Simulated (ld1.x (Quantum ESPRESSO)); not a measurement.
**Plane-wave convergence, RRKJ potential for Am**

| Item | Value |
| --- | --- |
| Element | Am (Z = 95) |
| Generator | ld1.x (Quantum ESPRESSO) 7.5 |
| Type | norm-conserving RRKJ (Kleinman–Bylander form) |
| Functional | PBE |
| Relativity | scalar-relativistic |
| Frozen core | [Xe] 4f14 5d10 5f6 |
| Valence charge | 11 |
| Reference configuration | 6s2 6p6 6d1 7s1.75 7p0 (charge +0.25) |
| Partial waves | 6p (bound): rc 2.50 bohr; 6d (bound): rc 3.00 bohr; 6s (bound): rc 1.35 bohr |
| Local potential | the s channel |
| Core correction | Bessel-smoothed model core inside 1.30 bohr |

Occupied shells without a wave of their own: 7s. They enter only through the test configuration that unscreens the potential, and ld1.x also counts them in the model core charge.

The pseudo-atom Hamiltonian at the reference potential is diagonalised in spherical Bessel functions j_l(qr) that vanish at 20 bohr, with q² up to the cutoff. All-electron valence levels (Ry): 6p -1.9706, 7p -0.1560, 6d -0.2533, 6s -4.0796, 7s -0.4192.

Task: How do the lowest levels (Ry) of each channel move with the cutoff, and are there ghosts?

Result:

| cutoff (Ry) | p #1 | p #2 | p #3 | d #1 | s #1 | s #2 | s #3 | f #1 | f #2 | Σ f·Δε (mRy) |
| --- | --- | --- | --- | --- | --- | --- | --- | --- | --- | --- |
| 8 | -1.9502 | -0.1548 | 0.0086 | -0.2452 | -3.2849 | -0.3214 | -0.0337 | 0.0571 | 0.1575 | 1901.0 |
| 18 | -1.9693 | -0.1582 | 0.0075 | -0.2533 | -3.9702 | -0.4060 | -0.0483 | 0.0570 | 0.1567 | 259.5 |
| 35 | -1.9706 | -0.1588 | 0.0073 | -0.2533 | -4.0309 | -0.4190 | -0.0505 | 0.0570 | 0.1567 | 107.8 |
| 55 | -1.9706 | -0.1588 | 0.0073 | -0.2533 | -4.0737 | -0.4238 | -0.0512 | 0.0570 | 0.1567 | 13.6 |
| 90 | -1.9706 | -0.1588 | 0.0073 | -0.2533 | -4.0781 | -0.4246 | -0.0514 | 0.0570 | 0.1566 | 3.3 |
| 140 | -1.9706 | -0.1588 | 0.0073 | -0.2533 | -4.0796 | -0.4248 | -0.0514 | 0.0570 | 0.1566 | 0.2 |
| 400 | -1.9706 | -0.1588 | 0.0073 | -0.2533 | -4.0797 | -0.4248 | -0.0514 | 0.0570 | 0.1566 | 0.0 |

Result: no extra level below or beside the all-electron valence levels (p, d, s, f tested); 10 mRy is reached at 60 Ry and 1 mRy at 110 Ry.

ld1.x takes every shell without a wave as core, so the model core holds the 7s electrons as well and exchange and correlation see them twice. This cancels in the reference configuration, but the file is broken for other ones, and its errors say nothing about a proper core correction. Its largest configuration-test error is -585 meV.

Cost: the calculation behind this took 2.6 s of wall time on one thread (processor not recorded).
